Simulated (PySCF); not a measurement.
One of the candidates below gave these computed data.

* UV, strongest line: among the 8 lowest singlet transitions: S3 at 6.46 eV (192 nm, f = 0.674) [TDDFT CAM-B3LYP/def2-SVPD]
* 13C NMR: chemical shifts (computed TMS as zero) by class: 151.4 (1 C), 141.5 (1 C), 138.3 (1 C), 135.9 (1 C), 132.0 (1 C), 121.3 (1 C), 118.7 (1 C) ppm [GIAO PBE0/pcSseg-1]
* Polarisability: 96.6 au [CAM-B3LYP/def2-SVPD]
* NMR, other nuclei: isotropic shieldings of nuclei other than C and H, by class: -60 (1 N), 688 (1 Cl) ppm [GIAO PBE0/pcSseg-1]
* Dipole: 5.31 D [CAM-B3LYP/def2-SVPD]
* Rotational structure: rotational constants A, B, C: 2.016, 1.396, 0.825 GHz [GFN2-xTB]
* Triplet: lowest triplet excitation (Tamm–Dancoff): 3.75 eV [TDA CAM-B3LYP/def2-SVPD]
* UV, first state: lowest singlet excitation: 5.06 eV (245 nm, f = 0.029) [TDDFT CAM-B3LYP/def2-SVPD]
* 1H NMR: chemical shifts (computed TMS as zero) by class: 7.97 (1 H), 7.75 (1 H), 7.75 (1 H), 7.56 (1 H) ppm [GIAO PBE0/pcSseg-1]

Electronic properties: PySCF, gas phase, density fitting. Levels stand in brackets. Isolated species at its GFN2-xTB geometry, gas phase. Each NMR value is the plain mean over a class of atoms that symmetry, rotation or inversion makes alike.

Question: Which candidate is it?
A. `C=CC[Si@H](Cl)/N=C\C#CC`
B. `C=C1C=C(Cl)C=C1C#N`
C. `N#Cc1ccccc1Cl`
D. `N#Cc1ccc(Cl)cc1`

Answer: C. It is `N#Cc1ccccc1Cl`. Numbering: `[N:1]#[C:2][c:3]1[cH:4][cH:5][cH:6][cH:7][c:8]1[Cl:9]`. Its formula, C7H4ClN, gives 6 degrees of unsaturation: 1 ring and 5 π bonds in the structure found (Kekulé form). 7 carbons fall into 7 classes; from least to most shielded: aromatic C–Cl carbon [C8] (151.4 ppm), aromatic CH carbon [C4] (141.5 ppm), aromatic CH carbon [C6] (138.3 ppm), aromatic CH carbon [C7] (135.9 ppm), aromatic CH carbon [C5] (132.0 ppm), nitrile carbon [C2] (121.3 ppm), substituted aromatic carbon [C3] (118.7 ppm). Hydrogen classes from least to most shielded: 1 H on an aromatic CH carbon, C4 (7.97 ppm), 1 H on an aromatic CH carbon, C7 (7.75 ppm), 1 H on an aromatic CH carbon, C6 (7.75 ppm), 1 H on an aromatic CH carbon, C5 (7.56 ppm). The other shieldings belong to: -60 ppm, nitrile nitrogen [N1]; 688 ppm, aryl chlorine [Cl9]. The optimised geometry has point group Cs and is an asymmetric top.

The others, at the same levels:
- `C=C1C=C(Cl)C=C1C#N` fails: its computed 13C shifts are 154.9 (1 C), 152.8 (1 C), 150.1 (1 C), 138.8 (1 C), 130.9 (1 C), 119.0 (1 C), 113.7 (1 C) ppm, 1H shifts are 7.05 (1 H), 6.80 (1 H), 6.53 (1 H), 6.47 (1 H) ppm and rotational constant A is 3.130 GHz (against 2.016 GHz).
- `N#Cc1ccc(Cl)cc1` fails: it has 5 carbon classes against 7; its computed 13C shifts are 151.1 (1 C), 140.9 (2 C), 135.6 (2 C), 123.7 (1 C), 115.5 (1 C) ppm, 1H shifts are 7.91 (2 H), 7.71 (2 H) ppm and rotational constant A is 5.704 GHz (against 2.016 GHz).
- `C=CC[Si@H](Cl)/N=C\C#CC` fails: it has 10 hydrogens where the 1H data count 4; its computed 13C shifts are 161.0 (1 C), 140.1 (1 C), 121.4 (1 C), 102.6 (1 C), 84.0 (1 C), 32.7 (1 C), 5.3 (1 C) ppm, 1H shifts are 8.34 (1 H), 5.85 (1 H), 5.65 (1 H), 5.36 (1 H), 5.22 (1 H), 2.25 (1 H), 2.20 (3 H), 1.89 (1 H) ppm and rotational constant A is 1.008 GHz (against 2.016 GHz).

Each candidate is one conformer, not necessarily the lowest. Dipoles, sizes and rotational constants follow the conformer. The torsions of the flexible species, by atom-mapped SMILES:
- `[CH2:1]=[CH:2][CH2:3][Si@H:4]([Cl:5])/[N:6]=[CH:7]\[C:8]#[C:9][CH3:10]`: C1–C2–C3–Si4 107°, C2–C3–Si4–Cl5 -174°, C3–Si4–N6–C7 -109°

Cost: 6 timed runs behind this (inputs of 13 to 20 atoms) took 17 to 84 s of wall time each (median 31 s), on one thread of AMD EPYC 9R45 or Intel Xeon at 2.7 GHz (where recorded). For example: PBE0/pcSseg-1 NMR shielding (4 runs, 13 to 20 atoms), 17 to 84 s each; TDDFT CAM-B3LYP/def2-SVPD (13 atoms), 56 s. Each time covers all that its run computed. Some hosts were shared with other jobs.
